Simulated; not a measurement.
Values are calculated unless marked as measured or tabulated.
Valence configurations of Hs (all share [Rn]). Code: a radial shooting solver on a logarithmic mesh with Libxc functionals. Model: scalar-relativistic Kohn-Sham, r2SCAN, spin-unpolarised, spherical densities, finite nucleus; meta-GGA in the generalised Kohn-Sham scheme; Fermi nuclear charge, rms radius 5.97 fm (estimated from 0.836 A^(1/3) + 0.57 fm). Energies are relative to 5f14 6d6 7s2; eigenvalues in eV.

| valence | E (eV) | e(5f) | e(6d) | e(7p) | e(7s) |
|---|---|---|---|---|---|
| 5f14 6d6 7s2 | 0.000 | -43.776 | -5.269 | - | -7.939 |
| 5f14 6d5 7s2 7p1 | 5.274 | -47.720 | -8.159 | -2.085 | -10.052 |
| 5f14 6d4 7s2 7p2 | 12.149 | -51.553 | -10.799 | -3.128 | -11.876 |
| 5f14 6d8 | 5.723 | -40.999 | -3.709 | - | - |
| 5f13 6d5 7s2 7p2 | 55.384 | -57.627 | -12.062 | -3.148 | -12.280 |
| 5f12 6d8 7s2 | 86.855 | -55.285 | -7.065 | - | -8.311 |
| 5f14 6d6.5 7s1.5 | 1.359 | -43.021 | -4.846 | - | -7.627 |
| 5f14 6d6 7s1 7p1 | 7.291 | -46.064 | -7.246 | -1.936 | -9.396 |
| 5f12 6d8 7s1 7p1 | 94.696 | -57.747 | -9.285 | -1.901 | -9.954 |
| 5f14 6d5.5 7s2 7p0.5 | 2.437 | -45.780 | -6.765 | -1.500 | -9.049 |

NIST lists [Rn] 5f14 6d6 7s2 as the ground configuration; this level of theory agrees among the configurations tried. The energies are those of spherical spin-averaged densities, not of single terms.

Cost: 10 timed runs behind this took 0.21 to 0.23 s of wall time each (median 0.23 s), on one thread (processor not recorded).
